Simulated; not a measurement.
Results of a calculation; reference values are marked as such.
All-electron atom: W in [Xe] 4f14 5d4 6s2. Code: a radial shooting solver on a logarithmic mesh with Libxc functionals. Model: Dirac Kohn-Sham, PBE, spin-unpolarised, spherical densities, point nucleus; open shells fill j = l - 1/2 first.

Spin-orbit splittings of the eigenvalues, e(l+1/2) - e(l-1/2), with zeta = 2 splitting/(2l+1) and mean radii in bohr:

[
 {"shell": "2p", "occ.": "6", "splitting (eV)": "1353", "zeta (eV)": "901.9", "<r> j=l-1/2": "0.06365", "<r> j=l+1/2": "0.07161"},
 {"shell": "3p", "occ.": "6", "splitting (eV)": "292.5", "zeta (eV)": "195.0", "<r> j=l-1/2": "0.1906", "<r> j=l+1/2": "0.2053"},
 {"shell": "3d", "occ.": "10", "splitting (eV)": "63.61", "zeta (eV)": "25.44", "<r> j=l-1/2": "0.1797", "<r> j=l+1/2": "0.1842"},
 {"shell": "4p", "occ.": "6", "splitting (eV)": "67.79", "zeta (eV)": "45.20", "<r> j=l-1/2": "0.4546", "<r> j=l+1/2": "0.4878"},
 {"shell": "4d", "occ.": "10", "splitting (eV)": "12.49", "zeta (eV)": "4.996", "<r> j=l-1/2": "0.5048", "<r> j=l+1/2": "0.5162"},
 {"shell": "4f", "occ.": "14", "splitting (eV)": "2.237", "zeta (eV)": "0.6390", "<r> j=l-1/2": "0.6032", "<r> j=l+1/2": "0.6130"},
 {"shell": "5p", "occ.": "6", "splitting (eV)": "9.786", "zeta (eV)": "6.524", "<r> j=l-1/2": "1.179", "<r> j=l+1/2": "1.284"},
 {"shell": "5d", "occ.": "4", "splitting (eV)": "0.7111", "zeta (eV)": "0.2844", "<r> j=l-1/2": "2.042", "<r> j=l+1/2": "2.146"},
 {"shell": "6p", "occ.": "0", "splitting (eV)": "0.4638", "zeta (eV)": "0.3092", "<r> j=l-1/2": "4.496", "<r> j=l+1/2": "5.062"}
]

Cost: the run behind this needed 0.19 s of wall time on one thread (processor not recorded).
